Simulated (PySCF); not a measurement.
17O chemical shifts

Computational details: PBE0/pcSseg-1 with gauge-including orbitals, GFN2-xTB geometry, in PySCF (no solvent, relativity neglected, a single conformation, equivalent nuclei averaged).

Shieldings were converted by a linear fit to measured shifts: 17O: δ = 266.70 − 0.911σ (rms 10.7 ppm, 155 shifts, 12.2 ppm with the 3 outliers that the fit left out vs liquid water, solution or neat liquid). Occasional misses reach two or three times the rms, and more in compound classes unlike the fitted ones.

Task: Give the 17O shifts of `CCC[C@@H]1C[SiH2]O[Si@@H]1Cl`, `C=C(Cl)[SiH2]OC[SiH](C)C`, `O=CC1=C[C@H](F)O1`.

Result: 
| compound | environment | δ (ppm) |
| --- | --- | --- |
| CCC[C@@H]1C[SiH2]O[Si@@H]1Cl | oxygen bonded to 2 Si, in a 5-membered ring | 30.5 |
| C=C(Cl)[SiH2]OC[SiH](C)C | oxygen bonded to C, Si | -44.8 |
| [O:1]=[CH:2][C:3]1=[CH:4][C@H:5]([F:6])[O:7]1 | O1: aldehyde oxygen | 631.2 |
| [O:1]=[CH:2][C:3]1=[CH:4][C@H:5]([F:6])[O:7]1 | O7: ether oxygen | 131.9 |

Task: Order these by 17O shift, lowest first.
A. COc1nn(C)nc1C
B. CC(=S)OCF
C. O=C[C@@H]1CS[SiH2]S1
D. [SiH3]O[SiH2][C@@H]1CC[C@H](Cl)C1

Result: D (-31.9 ppm, oxygen bonded to 2 Si), A (28.1 ppm, ether oxygen), B (226.7 ppm, ether oxygen), C (565.8 ppm, aldehyde oxygen).

Time and hardware: 7 timed runs behind this (PBE0/pcSseg-1 NMR shielding; inputs of 10 to 22 atoms) needed 11 s to 2.3 min of wall time each (median 66 s), on one thread of various AMD EPYC, Arm Neoverse and Intel Xeon processors (where recorded). Some hosts were shared with other jobs.
